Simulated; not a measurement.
C2H4BFO (`OC1CB1F`) at its PBE0-D4/def2-TZVP geometry, where that method's forces vanish. The species carries charge 0 and has multiplicity 1.

```json
{"atom": "O1", "x (Å)": "1.165", "y (Å)": "-0.783", "z (Å)": "-0.933"}
{"atom": "C2", "x (Å)": "0.605", "y (Å)": "-0.107", "z (Å)": "0.161"}
{"atom": "C3", "x (Å)": "-0.541", "y (Å)": "0.918", "z (Å)": "-0.161"}
{"atom": "B4", "x (Å)": "-0.826", "y (Å)": "-0.329", "z (Å)": "0.638"}
{"atom": "F5", "x (Å)": "-1.727", "y (Å)": "-1.151", "z (Å)": "1.116"}
{"atom": "H6", "x (Å)": "1.285", "y (Å)": "-1.705", "z (Å)": "-0.690"}
{"atom": "H7", "x (Å)": "1.342", "y (Å)": "0.332", "z (Å)": "0.838"}
{"atom": "H8", "x (Å)": "-0.906", "y (Å)": "0.902", "z (Å)": "-1.189"}
{"atom": "H9", "x (Å)": "-0.397", "y (Å)": "1.923", "z (Å)": "0.220"}
```

Problem. For each bond, give half the difference of the two atoms' forces along it (eV/Å; positive pushes the atoms apart) under PBE-D4, r2SCAN-D4, B3LYP-D4, ωB97M-V in def2-TZVPP. (Estimate.)

Solution. Computed: 
```json
{"bond": "O1–C2", "length (Å)": "1.403", "PBE-D4": "0.34", "r2SCAN-D4": "0.34", "B3LYP-D4": "0.32", "ωB97M-V": "0.27"}
{"bond": "O1–H6", "length (Å)": "0.960", "PBE-D4": "0.37", "r2SCAN-D4": "-0.01", "B3LYP-D4": "-0.06", "ωB97M-V": "-0.12"}
{"bond": "C2–C3", "length (Å)": "1.571", "PBE-D4": "0.12", "r2SCAN-D4": "0.13", "B3LYP-D4": "0.15", "ωB97M-V": "0.13"}
{"bond": "C2–B4", "length (Å)": "1.525", "PBE-D4": "-0.18", "r2SCAN-D4": "-0.16", "B3LYP-D4": "-0.11", "ωB97M-V": "-0.07"}
{"bond": "C2–H7", "length (Å)": "1.092", "PBE-D4": "0.05", "r2SCAN-D4": "-0.11", "B3LYP-D4": "-0.18", "ωB97M-V": "-0.19"}
{"bond": "C3–B4", "length (Å)": "1.509", "PBE-D4": "-0.07", "r2SCAN-D4": "-0.03", "B3LYP-D4": "0.02", "ωB97M-V": "0.04"}
{"bond": "C3–H8", "length (Å)": "1.091", "PBE-D4": "0.08", "r2SCAN-D4": "-0.05", "B3LYP-D4": "-0.10", "ωB97M-V": "-0.10"}
{"bond": "C3–H9", "length (Å)": "1.084", "PBE-D4": "0.07", "r2SCAN-D4": "-0.05", "B3LYP-D4": "-0.10", "ωB97M-V": "-0.12"}
{"bond": "B4–F5", "length (Å)": "1.310", "PBE-D4": "0.46", "r2SCAN-D4": "0.20", "B3LYP-D4": "0.19", "ωB97M-V": "0.18"}
```

B3LYP here is the variant with VWN-RPA as its local correlation; programs differ in this.

Wall times of runs on this molecule (9 atoms): PBE-D4/def2-TZVPP single point, 3.2 s; PBE0-D4/def2-TZVPP single point, 3.4 s; r2SCAN-D4/def2-TZVPP single point, 6.5 s; B97M-V/def2-TZVPP single point, 12 s; PBE0-D4/def2-TZVP relaxation, 40 s; PBE0-D4/def2-TZVP vibrational analysis, 2.4 min. They ran on 2 threads of Arm Neoverse V1. The hosts were shared, so the times are rough. The program was a development build.
